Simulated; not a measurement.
Consider the ligand exchange at a B–C bond: `C=C(F)BS` + `[OH][AlH][Cl]` → `SB[O][AlH][Cl]` + `C=CF`.

Gas-phase electronic energies from the program, PBE0-D4/def2-TZVP geometries. CBS: MP2 limit from def2 TZ/QZ plus the TZ coupled-cluster correction, frozen cores. This one scheme is used for every species. DFT in def2-TZVPP. One conformer a species, not always the lowest.

Q: Is it downhill or uphill in electronic energy at CCSD(T)/CBS, and by how much? (Estimate.)

A: Computed: Downhill: ΔE = -1.00 eV.

Q: What do these levels give: revPBE-D4, BHLYP-D4, PBE-QIDH, PBE0, r2SCANh, MP2/CBS(def2)? (An estimate is asked.)

A: Computed: revPBE-D4 -0.87, BHLYP-D4 -1.10, PBE-QIDH -1.00, PBE0 -0.97, r2SCANh -0.99, MP2/CBS(def2) -0.98 eV.

Largest T1 diagnostic among the species: 0.014.

From r2SCAN to r2SCAN0 (25 % exact exchange), in def2-TZVPP and without D4, ΔE moves by −0.04 eV. In def2-TZVPP, CCSD(T) changes the Hartree–Fock value by +0.22 eV (the triples alone add +0.04 eV) and MP2 changes it by +0.24 eV.

Wall times of runs on species here (5 to 9 atoms): revPBE-D4/def2-TZVPP single point (4 runs), 0.65 to 4.7 s each; PBE0-D4/def2-TZVP vibrational analysis (4 runs), 18 s to 3.2 min each. They ran on 2 threads of Arm Neoverse V1 (where recorded). Some hosts were shared, and the program was a development build.
